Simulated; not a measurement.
Results of a calculation; reference values are marked as such.
The rutherfordium ion Rf3+, configuration [Hg] 5f14 6p5 7s2 (not the ground configuration). Level of theory: Dirac Kohn-Sham, PBE, spin-unpolarised, spherical densities, finite nucleus; open shells are shared between the two j in proportion to 2j + 1; Fermi nuclear charge, rms radius 5.95 fm (estimated from 0.836 A^(1/3) + 0.57 fm) (a radial shooting solver on a logarithmic mesh with Libxc functionals).

X-ray form factor f0, the Fourier transform of the density (f0(0) = 101):

sin(theta)/lambda (1/angstrom),f0 (electrons)
0.05,100.001
0.1,97.262
0.15,93.379
0.2,88.936
0.25,84.319
0.3,79.732
0.4,71.067
0.5,63.493
0.6,57.176
0.8,47.698
1,40.988
1.25,34.729
1.5,29.726
2,21.914

Cost: the calculation behind this took 0.2 s of wall time on one thread of AMD EPYC 7R43. The host was shared with other jobs, which can slow a run.
